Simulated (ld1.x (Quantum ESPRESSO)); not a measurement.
## Building the ultrasoft potential for uranium (U) (PBE, scalar-relativistic).

Input for ld1.x (Quantum ESPRESSO) 7.5:

```
&input
   title='U', zed=92., rel=1, dft='PBE', iswitch=3,
   config='[Rn] 5f3 6d1 7s2 7p0',
   nld=4, rlderiv=4.60, eminld=-2.0, emaxld=5.0, deld=0.02
 /
 &inputp
   pseudotype=3, tm=.true., lloc=-1, rcloc=3.35,
   nlcc=.false.,
   which_augfun='PSQ', rmatch_augfun_nc=.true.,
   file_pseudopw='U.UPF', file_wfcaegen='ae.wfc', file_wfcncgen='nc.wfc', file_beta='beta', file_chi='chi', file_wfcusgen='us.wfc'
 /
8
7S  1  0   2.00   0.00  2.50  3.10  0.0
7S  1  0   0.00   0.20  2.50  3.10  0.0
7P  2  1   0.00   0.00  3.50  4.25  0.0
7P  2  1   0.00   5.10  3.50  4.25  0.0
6D  3  2   1.00   0.00  2.65  3.30  0.0
6D  3  2   0.00   0.20  2.65  3.30  0.0
5F  4  3   3.00   0.00  1.65  2.00  0.0
5F  4  3   0.00   2.45  1.65  2.00  0.0
 &test
   configts(1)='5f3 6d1 7s2 7p0'
 /
```

Command:

```bash
ld1.x < U.in > U.out
```

The program printed (shortened: banner, matrices, multipoles, cross overlaps and the repeated all-electron block are left out):

```
[... start of the log left out ...]

     --------------------- Generating US pseudopotential ---------------------

      Generating local potential from pseudized AE potential:
      Matching radius rcloc =   3.3500

      Local pseudo, rcloc= 3.331 Estimated cut-off energy=     2.21 Ry
      Wfc-us  7S rcutus= 3.090  Estimated cut-off energy=    12.66 Ry
      Wfc-us  7S rcutus= 3.090  Estimated cut-off energy=     5.00 Ry
      Wfc-us  7P rcutus= 4.277  Estimated cut-off energy=     3.94 Ry
      Wfc-us  7P rcutus= 4.277  Estimated cut-off energy=     6.79 Ry
      Wfc-us  6D rcutus= 3.331  Estimated cut-off energy=    10.31 Ry
      Wfc-us  6D rcutus= 3.331  Estimated cut-off energy=    12.01 Ry
      Wfc-us  5F rcutus= 2.020  Estimated cut-off energy=    38.96 Ry
      Wfc-us  5F rcutus= 2.020  Estimated cut-off energy=    33.37 Ry

     Q pseudized with Bessel functions
     Expected ecutrho=     212.1614 due to l1=  3   l2=  3

       Warning: n=1, l=0 expected 0 nodes, found 1
       Setting wfc to zero for this iteration
       (This warning will only be printed once per wavefunction)

       Zero norm: self consistency problem; state:  3 (l=  0, j=0.0)

     ------------------- End of pseudopotential generation -------------------

     Computing logarithmic derivative in   4.58129
       Zero norm: self consistency problem; state:  3 (l=  0, j=0.0)

 %%%%%%%%%%%%%%%%%%%%%%%%%%%%%%%%%%%%%%%%%%%%%%%%%%%%%%%%%%%%%%%%%%%%%%%%%%%%%%
     Error in routine chargeps (1):
     negative rho
 %%%%%%%%%%%%%%%%%%%%%%%%%%%%%%%%%%%%%%%%%%%%%%%%%%%%%%%%%%%%%%%%%%%%%%%%%%%%%%

     stopping ...
```

The run stopped because the pseudo-density turned negative during the self-consistent test, most likely because a state had been found with a wrong node count and its wave set to zero before.

The run took about 0.6 s on one core of a shared server CPU.
